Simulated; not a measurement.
`CN[CH2][SnH3]` + `C#CC(O)Cl` → `C#C[CH](Cl)[SnH3]` + `CNCO`  (formal exchange of groups at the Sn–C bond)

Computed with an electronic-structure code on PBE0-D4/def2-TZVP structures; ΔE is electronic, products minus reactants. CCSD(T)/CBS is the MP2 limit (def2-TZVPP, def2-QZVPP) plus CCSD(T) − MP2 in def2-TZVPP, frozen cores. Functionals use def2-TZVPP. def2 core potentials past Kr. For Sn outer-core shells are correlated without core-valence functions, which leaves a few kJ/mol of doubt a bond. One conformer a species, not always the lowest.

`CN[CH2][SnH3]`:

```xyz
13

C    -0.011    1.218    1.730
N     0.482    0.373    0.663
C    -0.567   -0.114   -0.206
Sn    0.264   -1.403   -1.718
H     0.827    1.605    2.313
H    -0.615    2.071    1.377
H    -0.638    0.626    2.402
H     1.180    0.872    0.126
H    -1.263   -0.721    0.382
H    -1.166    0.681   -0.682
H     0.717   -2.904   -1.044
H     1.652   -0.635   -2.363
H    -0.862   -1.668   -2.978
```

`C#CC(O)Cl`:

```xyz
8

C    -0.359    1.145    1.462
C    -0.035    0.546    0.475
C     0.369   -0.217   -0.692
O     0.466   -1.568   -0.464
Cl   -0.799    0.155   -2.041
H    -0.649    1.684    2.334
H     1.334    0.117   -1.071
H    -0.328   -1.862   -0.003
```

`C#C[CH](Cl)[SnH3]`:

Cartesian coordinates in Å:
```
C 2.068 -1.305 -0.141
C 1.217 -0.518 -0.461
C 0.176 0.413 -0.778
Cl -0.684 -0.028 -2.296
Sn -1.289 0.491 0.839
H 2.827 -1.998 0.131
H 0.579 1.412 -0.939
H -1.946 -1.070 0.983
H -2.471 1.638 0.402
H -0.475 0.965 2.261
```

`CNCO`:

Cartesian coordinates in Å:
```
C -0.429 -1.375 0.009
N 0.438 -0.258 0.318
C 0.006 0.989 -0.255
O 0.772 2.049 0.240
H -0.027 -2.285 0.455
H -0.569 -1.556 -1.068
H -1.417 -1.201 0.446
H 1.387 -0.451 0.020
H -1.062 1.103 -0.014
H 0.108 1.040 -1.349
H 0.793 1.946 1.197
```

Is it downhill or uphill in electronic energy at CCSD(T)/CBS, and by how much? (An estimate is asked.)

The program gave: Downhill: ΔE = -22.6 kJ/mol.

What do these levels give: r2SCAN-D4, ωB97X-V, MP2/def2-TZVPP, CCSD/def2-TZVPP, CCSD(T)/def2-TZVPP, SCS-MP2/def2-QZVPP? (An estimate is asked.)

The program gave: r2SCAN-D4 -18.8, ωB97X-V -21.0, MP2/def2-TZVPP -23.3, CCSD/def2-TZVPP -22.2, CCSD(T)/def2-TZVPP -21.1, SCS-MP2/def2-QZVPP -23.8 kJ/mol.

Largest T1 diagnostic among the species: 0.013.

From PBE to PBE0 (25 % exact exchange), in def2-TZVPP and without D4, ΔE moves by −3.8 kJ/mol. In def2-TZVPP, CCSD(T) changes the Hartree–Fock value by +5.3 kJ/mol (the triples alone add +1.1 kJ/mol) and MP2 changes it by +3.1 kJ/mol.

Wall times of runs on species here (8 to 13 atoms): PBE0-D4/def2-TZVPP single point (4 runs), 2.9 to 3.4 s each on 2 to 4 threads; r2SCAN-D4/def2-TZVPP single point (4 runs), 4.7 to 6.5 s each on 2 to 4 threads; wB97X-V/def2-TZVPP single point (4 runs), 7.5 to 9.5 s each on 2 to 4 threads; PBE0-D4/def2-TZVP relaxation (4 runs), 25 to 52 s each on 2 to 4 threads; PBE0-D4/def2-TZVP vibrational analysis (2 runs), 2.2 to 2.4 min each on 2 threads; CCSD(T)/def2-TZVPP single point (4 runs), 1.7 to 5.4 min each on 2 to 4 threads. They ran on Arm Neoverse V1 or Arm Neoverse V2. The hosts were shared, so the times are rough. The program was a development build.
